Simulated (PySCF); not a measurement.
Choosing a molecule for a target property.

Each SMILES stands for a single optimised conformer of the isolated species, non-relativistic unless stated. Electronic properties by PySCF.

Dipoles, sizes and rotational constants follow the conformer. The torsions of the flexible species, by atom-mapped SMILES:
- `[CH3:1][CH:2]([CH3:3])[C@:4]([CH3:5])([F:6])[C:7](=[O:8])[F:9]`: C1–C2–C4–C5 -53°, C2–C4–C7–O8 -75°
- `[CH3:1][C@H:2]([F:3])[C:4]([CH3:5])([CH3:6])[C:7](=[O:8])[F:9]`: C1–C2–C4–C5 56°, C2–C4–C7–O8 -10°
- `[CH3:1][CH2:2][NH:3][C:4](=[O:5])[C@@H:6]1[SiH2:7][CH2:8][C:9]1=[O:10]`: C1–C2–N3–C4 104°, C2–N3–C4–O5 7°, N3–C4–C6–Si7 152°
- `[CH3:1][O:2][C:3](=[O:4])[P:5]([CH3:6])[CH2:7][S:8][CH3:9]`: C1–O2–C3–O4 1°, O2–C3–P5–C6 -63°, C3–P5–C7–S8 167°, P5–C7–S8–C9 170°

Task: Wanted: smallest rotational constant below 0.8 GHz (GFN2-xTB) and dipole moment below 1.8 D (PBE0/pcSseg-1), at GFN2-xTB geometries. Which candidate meets both?
A. `CCNC(=O)[C@@H]1[SiH2]CC1=O`
B. `COC(=O)P(C)CSC`
C. `CC([C@@H](F)C)(C(=O)F)C`
D. `CC(C)[C@](C)(F)C(F)=O`

Result: A. Computed values:
| species | smallest rotational constant | dipole moment |
| --- | --- | --- |
| COC(=O)P(C)CSC | 0.479 GHz | 1.91 D |
| CCNC(=O)[C@@H]1[SiH2]CC1=O | 0.605 GHz | 1.75 D |
| CC([C@@H](F)C)(C(=O)F)C | 1.094 GHz | 1.50 D |
| CC(C)[C@](C)(F)C(F)=O | 1.419 GHz | 2.79 D |

Cost: 4 timed runs behind this (PBE0/pcSseg-1 NMR shielding; inputs of 19 to 21 atoms) took 37 s to 2.7 min of wall time each, on one thread of Arm Neoverse N1 (where recorded). Some hosts were shared with other jobs.
